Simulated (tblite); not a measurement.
Parent: `[CH2:1]=[CH:2][C:3](=[CH2:4])[SiH2:5][PH2:6]` with C1–C2–C3–C4 180°, C2–C3–Si5–P6 175°, C3–Si5–P6–H 178° and 85°, C4H9PSi.

Computed geometry: GFN2-xTB, gas phase. One conformer each, not checked by frequencies here.

| coordinate of the parent | value |
| --- | --- |
| C1=C2 | 1.326 Å |
| C2–C3 | 1.454 Å |
| C3=C4 | 1.335 Å |
| C3–Si5 | 1.895 Å |
| Si5–P6 | 2.243 Å |
| C1–C2–C3 | 125.5° |
| C2–C3–C4 | 119.7° |
| C2–C3–Si5 | 120.2° |
| C4–C3–Si5 | 120.1° |
| C3–Si5–P6 | 107.1° |

**Question.** How does the shared frame change in `[CH2:1]=[CH:2][C:3](=[CH2:4])[Si@@H:5]([PH2:6])[CH2:7][O:8][CH3:9]` with C1–C2–C3–C4 -175°, C2–C3–Si5–P6 -55°, C3–Si5–P6–H -165° and -73°, C3–Si5–C7–O8 -118°, Si5–C7–O8–C9 179°, C6H13OPSi? Atoms pair as C1 = C1, C2 = C2, C3 = C3, C4 = C4, Si5 = Si5, P6 = P6 (parent first).

**Answer.** 
```json
{"parent": "C1=C2", "relative": "C1=C2", "value in the relative": "1.327 Å", "change": "+0.001"}
{"parent": "C2–C3", "relative": "C2–C3", "value in the relative": "1.455 Å", "change": "+0.001"}
{"parent": "C3=C4", "relative": "C3=C4", "value in the relative": "1.335 Å", "change": "0.000"}
{"parent": "C3–Si5", "relative": "C3–Si5", "value in the relative": "1.899 Å", "change": "+0.004"}
{"parent": "Si5–P6", "relative": "Si5–P6", "value in the relative": "2.235 Å", "change": "-0.008"}
{"parent": "C1–C2–C3", "relative": "C1–C2–C3", "value in the relative": "125.2°", "change": "-0.3"}
{"parent": "C2–C3–C4", "relative": "C2–C3–C4", "value in the relative": "119.3°", "change": "-0.4"}
{"parent": "C2–C3–Si5", "relative": "C2–C3–Si5", "value in the relative": "120.7°", "change": "+0.5"}
{"parent": "C4–C3–Si5", "relative": "C4–C3–Si5", "value in the relative": "119.9°", "change": "-0.2"}
{"parent": "C3–Si5–P6", "relative": "C3–Si5–P6", "value in the relative": "113.5°", "change": "+6.4"}
```

Of the parent's bonds, Si5–P6 changes most (-0.008 Å). Bonds of the relative outside the shared frame: Si5–C7 1.922, C7–O8 1.413, O8–C9 1.402 Å.

**Question.** How does the shared frame change in `[CH2:1]=[CH:2][C:3](=[CH2:4])[Si@H:5]([PH2:6])[C:7]([CH3:8])=[O:9]` with C1–C2–C3–C4 -179°, C2–C3–Si5–P6 178°, C3–Si5–P6–H -173° and -81°, C3–Si5–C7–C8 -142°, C6H11OPSi? Atoms pair as C1 = C1, C2 = C2, C3 = C3, C4 = C4, Si5 = Si5, P6 = P6 (parent first).

**Answer.** 
```
   parent   relative  value in the relative  change
    C1=C2      C1=C2                1.326 Å   0.000
    C2–C3      C2–C3                1.454 Å   0.000
    C3=C4      C3=C4                1.335 Å   0.000
   C3–Si5     C3–Si5                1.894 Å  -0.001
   Si5–P6     Si5–P6                2.249 Å  +0.006
 C1–C2–C3   C1–C2–C3                 125.5°     0.0
 C2–C3–C4   C2–C3–C4                 120.0°    +0.3
C2–C3–Si5  C2–C3–Si5                 120.3°    +0.1
C4–C3–Si5  C4–C3–Si5                 119.6°    -0.5
C3–Si5–P6  C3–Si5–P6                 107.9°    +0.8
```

Of the parent's bonds, Si5–P6 changes most (+0.006 Å). Bonds of the relative outside the shared frame: Si5–C7 1.941, C7–C8 1.505, C7=O9 1.208 Å.

Run times: 3 timed runs behind this (GFN2-xTB geometry optimisation; inputs of 15 to 22 atoms) needed 0.86 to 4.5 s of wall time each, on one thread of Arm Neoverse N1. The hosts were shared with other jobs, which can slow a run.
